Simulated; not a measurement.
Basis sets compared for mer-MoCl3(NCMe)3 (C6H9Cl3MoN3). Total charge 0; quartet. Geometry PBE-D4/def2-SVP. The program on 2 threads of AMD EPYC 7R13 on a shared host and a share (18 GiB) of an NVIDIA H100 80GB HBM3; times are rough, and most runs start from earlier orbitals.

```xyz
22

C    -0.423    1.053   -2.128
C    -0.673    1.692   -3.405
C     3.198   -1.184   -0.022
C     4.565   -1.612   -0.237
C    -2.827    0.256    1.896
C    -4.114    0.463    2.528
Cl    0.903    1.798    1.494
Cl   -0.653   -2.406   -0.240
Cl    0.573   -1.386    2.848
Mo    0.150   -0.365    0.752
N    -0.219    0.538   -1.093
N     2.095   -0.855    0.187
N    -1.775    0.070    1.418
H    -0.362    2.757   -3.380
H    -1.753    1.646   -3.654
H    -0.110    1.178   -4.211
H     4.950   -2.095    0.684
H     5.214   -0.746   -0.478
H     4.620   -2.344   -1.068
H    -4.079    0.084    3.571
H    -4.910   -0.082    1.982
H    -4.369    1.542    2.554
```

In the def2 sets Mo takes a core potential; there is no spin–orbit coupling. Single mean-field runs in def2-TZVP are fitted with def2-universal-jkfit.

Binding counts from free atoms (C triplet, Cl doublet, Mo septet, N quartet, H doublet) in the same basis, without a counterpoise term.

```json
{"level": "PBE-D4/def2-SVP", "functions": "256", "energy (Eh)": "-1845.5432", "HOMO (eV)": "-3.36", "LUMO (eV)": "-3.09", "binding per atom (eV)": "4.52", "wall time": "4.2 s"}
{"level": "PBE0-D4/def2-SVP", "functions": "256", "energy (Eh)": "-1845.6306", "HOMO (eV)": "-4.69", "LUMO (eV)": "-2.06", "binding per atom (eV)": "4.37", "wall time": "5.5 s"}
```

Estimate the rows for PBE-D4/def2-TZVP (with forces), PBE0-D4/def2-TZVP.


| level | functions | energy (Eh) | HOMO (eV) | LUMO (eV) | binding per atom (eV) | wall time |
| --- | --- | --- | --- | --- | --- | --- |
| PBE-D4/def2-TZVP (with forces) | 484 | -1846.4822 | -3.62 | -3.24 | 4.47 | 22 s |
| PBE0-D4/def2-TZVP | 484 | -1846.5607 | -4.92 | -2.16 | 4.32 | 21 s |
